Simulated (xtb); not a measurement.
Someone meant to run xtb with GFN2-xTB on C3H5O, doublet, at a GFN2-xTB geometry, atoms displaced at random by about 0.06 Å a coordinate.

xtb was given this input:
```
$ xtb mol.xyz --gfn 2 --chrg 0 --uhf 1 --opt --cycles 2 --json

# file mol.xyz
9

C      1.21769434     0.17678957     0.61840982
C     -0.01991595    -0.04803963    -0.09597486
C     -1.24574012     0.50257922     0.47895003
O      0.11087322    -0.64610918    -1.20445920
H      1.18660634     0.68968993     1.41090547
H      2.19683112    -0.24934649     0.35987435
H     -1.49978143     0.16845739     1.40212873
H     -2.06570891     0.24562493    -0.22943810
H     -1.12224690     1.60256653     0.55874940
```

What the program printed (banner, timings and long lists left out):

```
 Mol. C6AA /au·bohr⁶  :        719.753869
 Mol. C8AA /au·bohr⁸  :      16020.551840
 Mol. α(0) /au        :         41.152198

Wiberg/Mayer (AO) data.
largest (>0.10) Wiberg bond orders for each atom

 ---------------------------------------------------------------------------
     #   Z sym  total        # sym  WBO       # sym  WBO       # sym  WBO
 ---------------------------------------------------------------------------
     1   6 C    3.455 --     2 C    1.263     5 H    0.981     6 H    0.976
                             4 O    0.207
     2   6 C    3.950 --     4 O    1.668     1 C    1.263     3 C    1.000
     3   6 C    3.994 --     2 C    1.000     8 H    0.984     7 H    0.965
                             9 H    0.962
     4   8 O    1.985 --     2 C    1.668     1 C    0.207
     5   1 H    0.995 --     1 C    0.981
     6   1 H    0.992 --     1 C    0.976
     7   1 H    0.996 --     3 C    0.965
     8   1 H    0.995 --     3 C    0.984
     9   1 H    0.996 --     3 C    0.962
 ---------------------------------------------------------------------------

Topologies differ in total number of bonds
Writing topology from bond orders to xtbtopo.mol

molecular dipole:
                 x           y           z       tot (Debye)
 q only:        0.048       0.575       1.028
   full:        0.075       0.694       1.230       3.596
molecular quadrupole (traceless):
                xx          xy          yy          xz          yz          zz
 q only:        2.900      -0.324      -0.708       0.524      -1.036      -2.192
  q+dip:        3.726      -0.396      -0.997       0.750      -1.060      -2.729
   full:        3.077      -0.134      -0.209       0.516      -1.906      -2.868

optimized geometry written to: xtbopt.xyz

           -------------------------------------------------
          | TOTAL ENERGY              -12.945870968494 Eh   |
          | GRADIENT NORM               0.014635659048 Eh/α |
          | HOMO-LUMO GAP               4.791555604074 eV   |
           -------------------------------------------------

normal termination of xtb
```

### Question
Diagnose this run.

### Answer
--cycles 2 stops the optimiser early. The run doesn't converge: `*** FAILED TO CONVERGE GEOMETRY OPTIMIZATION IN 2 ITERATIONS ***`. Mend: leave the default.
```diff
-$ xtb mol.xyz --gfn 2 --chrg 0 --uhf 1 --opt --cycles 2 --json
+$ xtb mol.xyz --gfn 2 --chrg 0 --uhf 1 --opt --json
```
The mended run converges to -12.94617 Eh.
